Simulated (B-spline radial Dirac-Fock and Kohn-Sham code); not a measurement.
Db⁹⁰⁺: scattering cross sections and density moments

System: dubnium as Db⁹⁰⁺, configuration 1s2 2s2 2p6 3s2 3p3 (predicted ground configuration).

Input file task.json (cfg lists n, l and occupation; rrms is the nuclear radius in fm):

```json
{"items": [{
  "Z": 105,
  "q": 90,
  "cfg": [[1, 0, 2], [2, 0, 2], [2, 1, 6], [3, 0, 2], [3, 1, 3]],
  "A": 268,
  "rrms": 5.9599,
  "do": ["scatter"],
  "s": [0.0, 0.05, 0.1, 0.15, 0.2, 0.25, 0.3, 0.35, 0.4, 0.45, 0.5, 0.6, 0.7, 0.8, 0.9, 1.0, 1.1, 1.2, 1.4, 1.6, 1.8, 2.0, 2.5, 3.0, 3.5, 4.0, 5.0, 6.0],
  "pz": [0, 0.1, 0.14, 0.19, 0.26, 0.35, 0.49, 0.67, 0.92, 1.3, 1.7, 2.4, 3.3, 4.5, 6.1, 8.4, 12.0, 16.0, 22.0, 30.0, 41.0],
  "hv_scatter": [1000, 2000, 5000, 10000, 17479.3, 50000, 200000, 500000]
}]}
```

Launch: `python xray_run.py task.json out`

Model: Dirac-Fock orbitals of the configuration average with a finite nucleus. Program: a radial atomic solver.

```
Sum of ⟨r⟩                          : 0.9471 bohr
Sum of ⟨r²⟩                         : 0.09641 bohr²
Sum of ⟨1/r⟩                        : 665.74 per bohr
Langevin diamagnetic susceptibility : -0.0764 × 10⁻⁶ cm³/mol
Lamb shielding (α²/3)Σ⟨1/r⟩         : 11820 ppm
```

Coherent scattering is the Thomson cross section weighted by f₀², without anomalous dispersion; incoherent scattering is Klein-Nishina weighted by S. The Lamb formula is the non-relativistic shielding expression. Electron correlation is left out. A dash stands where the photon energy is too low for the impulse approximation behind that column.

```
hν (keV)  coherent (b)  incoherent (b)  incoherent per electron (b)
       1         149.6               –                            –
       2         149.5               –                            –
       5         148.5               –                            –
      10         145.2               –                            –
 17.4793         136.8               –                            –
      50         86.38               –                            –
     200         17.42           4.038                        0.269
     500         4.008           3.700                        0.247
```

Values without a named source are computed, but for edge energies of neutral atoms, which are taken from tables.
